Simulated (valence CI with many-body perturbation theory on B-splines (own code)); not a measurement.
E1 transitions of Cn⁹⁹⁺

Computed by relativistic CI+MBPT: three valence electrons over a frozen Dirac-Fock core [Ne], a basis of 11 s, 11 p, 9 d, 7 f, 5 g, 2 h, 1 i functions for each j, with the one-electron correlation potential Σ1, the two-electron term Σ2, the three-electron term Σ3, Breit, model QED; selected CI, second order for the rest (own B-spline code, finite nucleus).

The last digits are not significant, and no measured levels were compared; by estimate large intervals hold to a few tenths of a per cent, small ones and those within an open d or f shell to about a per cent. The start configuration was taken from a lighter ion of the sequence.

Lines 51 to 100 of 242 in falling wavelength, among levels below 64142 × 10³ cm⁻¹, chosen from the strongest by gf and those to the six lowest levels. Wavelengths and rates use the calculated energies. Electric multipoles are in the length gauge, E1 and E2 with the static RPA response of the core. Weak lines are less certain than strong ones. Lines between different terms over intervals too small for the method are left out, as are lines whose strength nearly cancels. The highest levels of a list are the least certain.

Levels are named by their leading jj configuration (3d3/2^4 stands for four electrons in 3d with j = 3/2), which in mixed levels can hold well under half, so a name can repeat and another be missing. Letters in brackets count levels of one name in rising energy.

```csv
λ vac (Å),Upper,Lower,A (s⁻¹),log gf,Branch %
13.65,(3p1/2 3p3/2 3d5/2) J=3/2 [a],(3p1/2 3p3/2^2) J=3/2,1.38e+12,-0.81,1.7
13.65,(3s 3d3/2 3d5/2) J=1/2,(3s 3p3/2 3d3/2) J=1/2 [b],2.59e+12,-0.84,1.0
13.59,(3p1/2 3p3/2 3d5/2) J=5/2 [b],(3s 3p3/2 3d3/2) J=3/2 [a],4.39e+11,-1.14,0.4
13.58,(3s 3d3/2 3d5/2) J=5/2 [b],(3s 3p3/2 3d3/2) J=3/2 [b],1.59e+12,-0.58,0.7
13.54,(3p1/2 3d3/2 3d5/2) J=5/2,(3p1/2 3p3/2 3d3/2) J=3/2 [a],1.56e+12,-0.59,19.5
13.53,(3p1/2 3p3/2 3d5/2) J=1/2,(3p1/2 3p3/2^2) J=1/2,2.30e+12,-0.90,8.5
13.52,(3s 3p3/2 3d5/2) J=1/2,(3s 3p3/2^2) J=1/2,3.22e+12,-0.75,48.4
13.45,(3s 3p3/2 3d5/2) J=5/2 [a],(3s 3p3/2^2) J=5/2,2.30e+12,-0.43,8.0
13.42,(3s 3d3/2 3d5/2) J=7/2 [a],(3s 3p3/2 3d3/2) J=5/2 [b],3.42e+12,-0.13,2.3
13.38,(3p1/2 3p3/2 3d5/2) J=3/2 [b],(3p1/2 3p3/2^2) J=1/2,1.94e+12,-0.68,2.0
13.37,(3s 3p3/2 3d5/2) J=5/2 [b],(3s 3p3/2^2) J=3/2,4.95e+12,-0.10,2.8
13.37,(3p1/2 3d3/2 3d5/2) J=7/2,(3p1/2 3p3/2 3d3/2) J=5/2 [a],1.94e+12,-0.38,53.5
13.37,(3s 3p1/2 3d5/2) J=5/2 [b],(3s 3p1/2 3p3/2) J=3/2 [b],1.80e+12,-0.54,58.1
13.36,(3s 3d3/2 3d5/2) J=3/2 [b],(3s 3p3/2 3d3/2) J=3/2 [b],1.39e+12,-0.83,0.6
13.36,(3s 3d3/2 3d5/2) J=5/2 [a],(3s 3p3/2 3d3/2) J=3/2 [a],2.60e+12,-0.38,1.9
13.34,(3p1/2 3p3/2 3d5/2) J=5/2 [a],(3s 3p3/2 3d3/2) J=5/2 [a],1.57e+12,-0.60,3.0
13.31,(3s 3p1/2 3d5/2) J=3/2,(3s 3p1/2 3p3/2) J=3/2 [b],5.40e+11,-1.24,9.3
13.31,(3s^2 3d5/2) J=5/2,(3s^2 3p3/2) J=3/2,3.21e+12,-0.29,99.9
13.30,(3p1/2 3d3/2 3d5/2) J=5/2,(3p1/2 3p3/2 3d3/2) J=5/2 [a],1.08e+12,-0.76,13.6
13.29,(3s 3p1/2 3d5/2) J=7/2,(3s 3p1/2 3p3/2) J=5/2,2.77e+12,-0.23,98.0
13.27,(3s 3p3/2 3d5/2) J=7/2 [a],(3s 3p3/2^2) J=5/2,3.76e+12,-0.10,54.0
13.26,(3p1/2^2 3d5/2) J=5/2,(3p1/2^2 3p3/2) J=3/2,1.90e+12,-0.52,60.5
13.25,(3p1/2 3p3/2 3d5/2) J=5/2 [b],(3p1/2 3p3/2^2) J=3/2,3.86e+12,-0.21,3.4
13.25,(3s 3p3/2 3d5/2) J=3/2 [b],(3s 3p3/2^2) J=1/2,2.51e+12,-0.58,1.3
13.22,(3s 3p1/2 3d5/2) J=5/2 [a],(3s 3p1/2 3p3/2) J=3/2 [a],2.99e+12,-0.33,95.2
13.18,(3s 3d3/2 3d5/2) J=3/2 [a],(3s 3p3/2 3d3/2) J=3/2 [a],6.64e+11,-1.16,0.5
13.16,(3p1/2 3p3/2 3d5/2) J=7/2 [b],(3s 3p3/2 3d3/2) J=5/2 [a],3.35e+12,-0.16,5.5
13.13,(3s 3d3/2 3d5/2) J=3/2 [a],(3s 3p3/2 3d3/2) J=1/2 [a],1.97e+12,-0.69,1.6
13.02,(3s 3p1/2 3d5/2) J=5/2 [b],(3s 3p1/2 3p3/2) J=5/2,5.46e+11,-1.08,17.6
12.98,(3s 3d3/2 3d5/2) J=9/2,(3s 3p3/2 3d3/2) J=7/2,2.82e+12,-0.15,1.3
12.97,(3s 3p1/2 3d5/2) J=3/2,(3s 3p1/2 3p3/2) J=5/2,6.04e+10,-2.21,1.0
12.80,(3s 3d3/2 3d5/2) J=7/2 [b],(3s 3p3/2 3d3/2) J=7/2,4.77e+11,-1.03,0.2
12.78,(3s 3p3/2 3d5/2) J=7/2 [b],(3s 3p3/2^2) J=5/2,1.38e+12,-0.57,0.7
12.60,(3s 3p1/2 3d5/2) J=5/2 [b],(3s 3p1/2 3p3/2) J=3/2 [a],4.10e+09,-3.23,0.1
12.55,(3s 3p1/2 3d5/2) J=3/2,(3s 3p1/2 3p3/2) J=3/2 [a],2.20e+11,-1.68,3.8
12.20,(3p1/2^2 3d3/2) J=3/2,(3s^2 3p3/2) J=3/2,2.02e+08,-4.74,0.0
4.591,(3s^2 3p3/2) J=3/2,(3s 3p1/2^2) J=1/2,9.77e+10,-2.91,42.6
3.762,(3p1/2 3p3/2 3d3/2) J=3/2 [a],(3s 3p1/2 3d3/2) J=1/2,7.79e+12,-1.18,6.5
3.761,(3s 3p1/2 3p3/2) J=3/2 [a],(3s^2 3p1/2) J=1/2,1.44e+12,-1.91,92.4
3.758,(3s 3p3/2 3d3/2) J=5/2 [b],(3s^2 3d3/2) J=3/2,1.38e+13,-0.75,6.0
3.750,(3p1/2 3p3/2 3d5/2) J=7/2 [a],(3s 3p1/2 3d5/2) J=5/2 [b],7.55e+12,-0.89,7.3
3.750,(3s 3p3/2 3d5/2) J=5/2 [a],(3s^2 3d5/2) J=5/2,2.48e+13,-0.50,86.4
3.739,(3s 3p3/2^2) J=5/2,(3s^2 3p3/2) J=3/2,4.79e+13,-0.22,99.1
3.738,(3p1/2 3p3/2^2) J=3/2,(3s 3p1/2 3p3/2) J=1/2,6.43e+13,-0.27,45.4
3.733,(3p1/2 3p3/2 3d5/2) J=3/2 [a],(3s 3p1/2 3d5/2) J=3/2,5.20e+13,-0.36,62.2
3.733,(3s 3p1/2 3d3/2) J=3/2 [a],(3s 3p1/2^2) J=1/2,2.69e+11,-2.65,85.4
3.731,(3p1/2 3p3/2 3d3/2) J=5/2 [b],(3s 3p1/2 3d3/2) J=3/2 [b],7.08e+13,-0.05,36.8
3.729,(3p1/2 3p3/2 3d5/2) J=7/2 [a],(3s 3p1/2 3d5/2) J=7/2,1.13e+13,-0.73,10.8
3.728,(3s 3p3/2 3d3/2) J=5/2 [a],(3s 3p1/2 3p3/2) J=3/2 [b],3.04e+13,-0.42,52.5
3.726,(3p1/2 3p3/2 3d5/2) J=5/2 [a],(3s 3p1/2 3d5/2) J=5/2 [b],3.39e+13,-0.37,65.6
```

The calculation behind this needed 1.9 min of wall time on one thread of Arm Neoverse V1. The host was shared with other jobs, which can slow a run.
